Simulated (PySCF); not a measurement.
Isomers of C5H8O2S. Theory: PySCF 2.14.0, density-fitted response routines, TDDFT PBE0/def2-SVPD, vertical, gas phase, core orbitals frozen in the response. Geometries: GFN2-xTB; one conformer of each isolated species. Triplets are in the Tamm–Dancoff approximation.

Question: Rank by computed HOMO–LUMO gap, lowest first.
A. `S(C=C)COC(C)=O`
B. `CS(=O)(=O)CC1C=C1`
C. `C#CCS(=O)(=O)CC`
D. `[S@@]1(=O)CCC=C1OC`

Answer: D (6.22 eV), A (6.40 eV), B (7.25 eV), C (7.76 eV).

| SMILES | gap (eV) | α (au) | LUMO (eV) | first f ≥ 0.01 (nm) | S1 (eV) | S1 mainly |
| --- | --- | --- | --- | --- | --- | --- |
| COC1=CCC[S@@]1=O | 6.22 | 86.0 | -0.39 | 251 | 4.94 | H→L (74%) |
| C=CSCOC(C)=O | 6.40 | 88.9 | -0.20 | 216 | 5.30 | H→L (86%) |
| CS(=O)(=O)CC1C=C1 | 7.25 | 81.3 | -0.47 | 189 | 6.08 | H→L (61%) |
| C#CCS(=O)(=O)CC | 7.76 | 83.6 | -0.27 | 190 | 6.36 | H-1→L (82%) |

H and L stand for HOMO and LUMO.

- `COC1=CCC[S@@]1=O`: Löwdin shares by element: HOMO oxygen 33%, sulfur 21%, carbon 18% or more (atoms not listed hold the other 29%); LUMO carbon 45% or more, sulfur 25%, oxygen 6% or more (atoms not listed hold the other 24%).
- `C=CSCOC(C)=O`: Löwdin shares by element: HOMO sulfur 47%, carbon 45% or more; LUMO oxygen 29%, carbon 27% or more, sulfur 12% (atoms not listed hold the other 32%).
- `CS(=O)(=O)CC1C=C1`: Löwdin shares by element: HOMO carbon 49% or more, oxygen 13% or more (atoms not listed hold the other 38%); LUMO carbon 77% or more, hydrogen 7% or more (atoms not listed hold the other 16%).
- `C#CCS(=O)(=O)CC`: Löwdin shares by element: HOMO carbon 34% or more, oxygen 32% (atoms not listed hold the other 34%); LUMO carbon 61% or more, sulfur 12% (atoms not listed hold the other 27%).

Run times: 4 timed runs behind this (TDDFT PBE0/def2-SVPD; inputs of 16 atoms) took 34 s to 2.2 min of wall time each, on one thread of Arm Neoverse N1 or Arm Neoverse V2 (where recorded). Some hosts were shared with other jobs.
